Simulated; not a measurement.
The numbers below are computed, except where a source is named.
Tl, 81 electrons, occupied as [Hg] 6p1. Code: a radial shooting solver on a logarithmic mesh with Libxc functionals. Model: Dirac Kohn-Sham, PBEsol, spin-unpolarised, spherical densities, point nucleus; open shells are shared between the two j in proportion to 2j + 1.

Normalised radial functions P(r) = r R(r) (large component), r in bohr:

| r | 5d3/2 | 6p3/2 |
|---|---|---|
| 0.001888 | 0.0001 | 0.0011 |
| 0.003051 | 0.0003 | 0.0027 |
| 0.004892 | 0.0010 | 0.0062 |
| 0.007905 | 0.0031 | 0.0137 |
| 0.01278 | 0.0100 | 0.0278 |
| 0.02048 | 0.0301 | 0.0486 |
| 0.0331 | 0.0835 | 0.0663 |
| 0.05307 | 0.1899 | 0.0483 |
| 0.08576 | 0.3118 | -0.0332 |
| 0.1386 | 0.2327 | -0.0927 |
| 0.2222 | -0.2090 | 0.0269 |
| 0.3591 | -0.4606 | 0.1305 |
| 0.5803 | 0.1805 | -0.0981 |
| 0.9303 | 0.8993 | -0.1973 |
| 1.503 | 0.7924 | 0.1573 |
| 2.41 | 0.3290 | 0.4937 |
| 3.895 | 0.0638 | 0.4916 |
| 6.295 | 0.0043 | 0.2597 |
| 10.09 | 0.0001 | 0.0697 |

5d3/2: eigenvalue -16.773 eV, 2 radial nodes at r = 0.183, 0.527 bohr, <r> = 1.36 bohr, 90 % of the charge inside 2.09 bohr. 6p3/2: eigenvalue -2.092 eV, 4 radial nodes at r = 0.0729, 0.207, 0.495, 1.27 bohr, <r> = 4.00 bohr, 90 % of the charge inside 6.29 bohr.

Cost: the run behind this took 0.26 s of wall time on one thread (processor not recorded).
